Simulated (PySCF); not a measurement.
`C=CC1(C#N)C[Se]C1`, C₆H₇NSe

Molfile (atoms numbered from 1):
```
C6H7NSe
     RDKit          3D

 15 15  0  0  0  0  0  0  0  0999 V2000
    2.0358   -0.1396   -0.7163 C   0  0  0  0  0  0  0  0  0  0  0  0
    1.2058   -0.0996    0.3086 C   0  0  0  0  0  0  0  0  0  0  0  0
   -0.2674    0.1997    0.1933 C   0  0  0  0  0  0  0  0  0  0  0  0
   -0.3984    1.6404    0.2435 C   0  0  0  0  0  0  0  0  0  0  0  0
   -0.4925    2.7786    0.2820 N   0  0  0  0  0  0  0  0  0  0  0  0
   -0.9673   -0.3641   -1.0593 C   0  0  0  0  0  0  0  0  0  0  0  0
   -2.4928   -1.0896   -0.0226 Se  0  0  0  0  0  2  0  0  0  0  0  0
   -1.1353   -0.4644    1.2795 C   0  0  0  0  0  0  0  0  0  0  0  0
    3.0823   -0.3506   -0.5827 H   0  0  0  0  0  0  0  0  0  0  0  0
    1.7099    0.0398   -1.7277 H   0  0  0  0  0  0  0  0  0  0  0  0
    1.5565   -0.2591    1.3196 H   0  0  0  0  0  0  0  0  0  0  0  0
   -0.4028   -1.1682   -1.5298 H   0  0  0  0  0  0  0  0  0  0  0  0
   -1.2619    0.3781   -1.7999 H   0  0  0  0  0  0  0  0  0  0  0  0
   -1.5384    0.2139    2.0308 H   0  0  0  0  0  0  0  0  0  0  0  0
   -0.6381   -1.3073    1.7592 H   0  0  0  0  0  0  0  0  0  0  0  0
  1  2  2  0
  2  3  1  0
  3  4  1  0
  4  5  3  0
  3  6  1  0
  6  7  1  0
  7  8  1  0
  8  3  1  0
  1  9  1  0
  1 10  1  0
  2 11  1  0
  6 12  1  0
  6 13  1  0
  8 14  1  0
  8 15  1  0
M  END
```

The calculation used GIAO BHandHLYP/pcSseg-1 magnetisability, rotational g tensor and spin-rotation constants, non-relativistic, gas phase in PySCF. Geometry: GFN2-xTB.

The calculation is non-relativistic, which matters for the atoms heavier than Zn.

How diamagnetic is it, and how anisotropic?

Isotropic -1375 × 10⁻³⁰ J/T², or -82.8 × 10⁻⁶ cm³/mol; principal values -1516, -1413, -1196 × 10⁻³⁰ J/T², anisotropy 283 × 10⁻³⁰ J/T² (root of half the summed squared differences of the principal values). The susceptibility is in cgs units.

Split it along the inertial axes a, b, c into diamagnetic and paramagnetic parts about the centre of mass, with the quadrupole moment.


| axis | χ (10⁻⁶ cm³/mol) | diamagnetic (10⁻⁶ cm³/mol) | paramagnetic (10⁻⁶ cm³/mol) | summed x² of all electrons (Å²) | quadrupole Θ (D Å) |
| --- | --- | --- | --- | --- | --- |
| a | -88.6 | -609.4 | 520.8 | 250.0 | -3.64 |
| b | -76.7 | -1260.5 | 1183.8 | 96.5 | -9.13 |
| c | -83.1 | -1470.0 | 1386.9 | 47.1 | +12.77 |

Anisotropies 2χaa − χbb − χcc = -17.5 and 2χbb − χaa − χcc = +18.3 × 10⁻⁶ cm³/mol. Θ is traceless in Buckingham's convention.

And the rotational g tensor?


| axis | rotational constant (GHz) | g | nuclear part | electronic part |
| --- | --- | --- | --- | --- |
| a | 2.4522 | -0.0241 | 0.5759 | -0.6000 |
| b | 0.9481 | -0.0132 | 0.5141 | -0.5273 |
| c | 0.8030 | -0.0136 | 0.5096 | -0.5232 |

Asymmetric top; isotopes 12C, 1H, 14N, 80Se; no vibrational averaging.

The PySCF run behind this (15 atoms in its input) took 50 s of wall time on one thread of Arm Neoverse V1, with a peak memory of 0.87 GiB. The host was shared with other jobs.
